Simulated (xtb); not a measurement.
CH4NO (SMILES [NH3+]C=O), charge +1, singlet, at a GFN2-xTB geometry.

Here is a job for xtb.
```
$ xtb mol.xyz --gfn 2 --chrg 1 --etemp 5000 --json

# file mol.xyz
7

N     -1.07973113     0.24380716     0.15769898
C      0.40675026     0.24389944    -0.26491881
O      1.09476993    -0.62780535     0.07307325
H     -1.30225326     1.08418749     0.71279708
H     -1.69531096     0.23783329    -0.66989687
H     -1.26948531    -0.59863573     0.72730400
H      0.62650641     1.12901100    -0.86917020
```

**Question.** Estimate the partial charges in atom order that GFN2-xTB in xtb returns for this input.

**Answer.** N1 -0.17, C2 0.25, O3 -0.12, H4 0.30, H5 0.30, H6 0.30, H7 0.14

**Question.** What is the computed total energy (a free energy at this electronic temperature) (GFN2-xTB)?

**Answer.** -10.665779 Ha

**Question.** What HOMO-LUMO gap does GFN2-xTB give?

**Answer.** 4.68 eV
